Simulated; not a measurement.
Mulliken charges of CH6FGeSb, SMILES `F[CH]([GeH3])[SbH2]` from B3LYP/def2-TZVPP (PBE0-D4/def2-TZVP geometry).

```csv
atom,x (Å),y (Å),z (Å),charge (e)
F1,0.309,1.659,1.313,-0.239
C2,-0.112,0.407,0.866,-0.118
Ge3,-0.686,0.537,-1.015,0.072
Sb4,1.502,-1.025,1.245,0.382
H5,-0.951,0.096,1.497,0.124
H6,-1.817,1.571,-1.157,-0.007
H7,0.518,0.962,-1.868,0.002
H8,-1.183,-0.848,-1.458,-0.002
H9,2.040,-1.056,-0.380,-0.106
H10,0.463,-2.354,0.959,-0.107
```

Task: By hand: the dipole of these point charges (1 e Å = 4.8032 D).

Result: Σ q r = (0.096, -0.429, 0.117) e Å, of length 0.455 e Å = 2.19 D.

Task: How does the dipole of the full density compare? (An estimate is asked.)

Result: Computed: (-0.074, -0.238, 0.011) e Å, 1.20 D; the point charges give 1.82 times that, at 32° from its direction.

Point charges leave out the atoms' own dipoles, such as those of lone pairs, and Mulliken's split depends on the basis, so the two needn't agree.

B3LYP here is the variant with VWN-RPA as its local correlation; programs differ in this.

Wall-clock times of runs on this molecule (10 atoms): PBE0-D4/def2-TZVPP single point, 3 s; PBE0-D4/def2-TZVP relaxation, 33 s; PBE0-D4/def2-TZVP vibrational analysis, 2.2 min. They ran on 4 threads (processor not recorded). The program was a development build.
